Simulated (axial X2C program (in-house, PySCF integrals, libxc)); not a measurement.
# Spin–orbit effects along a row: molecules with At (ions), PBE0

Computed with an axial X2C code built on PySCF integrals, spin-free (one-electron X2C) or two-component (2c: spin–orbit coupling with atomic mean-field Coulomb and Gaunt terms, which also bring small scalar terms), in Dyall basis sets with cores contracted in-house; open shells are unrestricted.

Basis sets: As dyall-cv3z, At dyall-cv3z, Ca dyall-cv3z, Co dyall-cv3z, Cr dyall-cv3z, Ge dyall-cv3z, K dyall-cv3z, Ti dyall-cv3z.

```
molecule   spin-free state  Re (Å)  ωe (cm⁻¹)  De (eV)  2c state  Re 2c (Å)  ωe 2c (cm⁻¹)  De 2c (eV)
    KAt⁺  M_S = 1/2, Λ = 1   3.615       81.6     0.29   Ω = 3/2      3.637          80.8        0.34
   CaAt⁺    M_S = 0, Λ = 0   2.765      272.5     3.06     Ω = 0      2.791         256.7        2.36
   TiAt⁺    M_S = 1, Λ = 2   2.567      281.3     2.98     Ω = 1      2.594         261.9         n/a
   CrAt⁺    M_S = 2, Λ = 1   2.581      226.7     1.69     Ω = 1      2.647         195.9        1.55
   CoAt⁺  M_S = 3/2, Λ = 3   2.456      258.8     2.35   Ω = 9/2      2.499         230.3         n/a
   GeAt⁺                 ?       ?          ?        ?         ?          ?             ?           ?
   AsAt⁺  M_S = 1/2, Λ = 1   2.456      278.0     3.71   Ω = 1/2      2.505         240.8         n/a
```

Estimate the 2c Re and ωe of GeAt⁺ as the mean of its neighbours in the table.

Re ≈ 2.502 Å, ωe ≈ 235.6 cm⁻¹. The PBE0 runs give the row below, so the estimate misses by -0.009 Å and -15.1 cm⁻¹.

```json
{"molecule": "GeAt⁺", "spin-free state": "M_S = 0, Λ = 0", "Re (Å)": "2.480", "ωe (cm⁻¹)": "269.3", "De (eV)": "3.82", "2c state": "Ω = 0", "Re 2c (Å)": "2.511", "ωe 2c (cm⁻¹)": "250.7", "De 2c (eV)": "n/a"}
```

Fragments in 2c: At + K+, At + Ca+, At + Ti+, At + Cr+, At + Co+, At + Ge+, At+ + As. Each entry is the lowest single determinant of a limited PBE0 search at one distance. De goes to single-determinant-based atoms at the same level (for ions the charge split of lowest energy) and is withheld (n/a) where an atom does not fit its ground term or J level. Main or longest-lived isotopes. One determinant is a doubtful description, or other states lie close, for KAt⁺, TiAt⁺, CrAt⁺, CoAt⁺, AsAt⁺; these need not be ground states, and all values refer to the states named. Some open-shell Ω = 0 determinants are out of reach, so the Ω given for CrAt⁺ need not be the lowest component. With several unpaired electrons the Ω given is that of one determinant, not necessarily of the lowest component. The functionals have no current term, which raises determinants with orbital currents. Where the atoms have a lower orbital projection than the molecule, De at mean-field level may be about a tenth of an eV too small.

Time and hardware: 14 timed runs behind this (inputs of 2 atoms) took 5.5 to 16 s of wall time each (median 9.8 s), on one thread of various Arm Neoverse and Intel Xeon processors (where recorded). Some hosts were shared with other jobs.
